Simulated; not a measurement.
Consider the redistribution: `O=CO[SiH2]CO` + `FBBCl` → `O=CO[SiH2]F` + `OCBBCl`.

Program: an electronic-structure code. Geometries: PBE0-D4/def2-TZVP. ΔE: electronic, gas phase. CCSD(T)/CBS adds triple-zeta CCSD(T) − MP2 to the extrapolated MP2 energy (def2 sets, frozen cores). Functionals use def2-TZVPP. One conformer a species, not always the lowest. Close contacts that the SMILES don't draw, and that count in the energies: B···O 1.69 Å in `OCBBCl`.

```tsv
level	ΔE (kJ/mol)
ωB97X-V	-24.3
B2PLYP	-25.3
```

(1) What does CCSD(T)/CBS give? (Estimate.)

Largest T1 diagnostic among the species: 0.015.

Results:

(1) The program gave: -29.4 kJ/mol. The listed levels differ from it by 5.1, 4.1 kJ/mol.

In def2-TZVPP, CCSD(T) changes the Hartree–Fock value by −32.1 kJ/mol (the triples alone add −4.5 kJ/mol) and MP2 changes it by −39.7 kJ/mol.

CCSD(T)/CBS has its own doubt, a few kJ/mol and more with outer-core shells, so smaller differences from it don't rank the levels.

Wall times of runs on species here (6 to 12 atoms): PBE0-D4/def2-TZVPP single point (4 runs), 0.7 to 3.2 s each; CCSD(T)/def2-TZVPP single point (4 runs), 8 s to 5.6 min each. They ran on 2 to 4 threads of various AMD EPYC and Arm Neoverse processors. The hosts were shared, and the program was a development build.
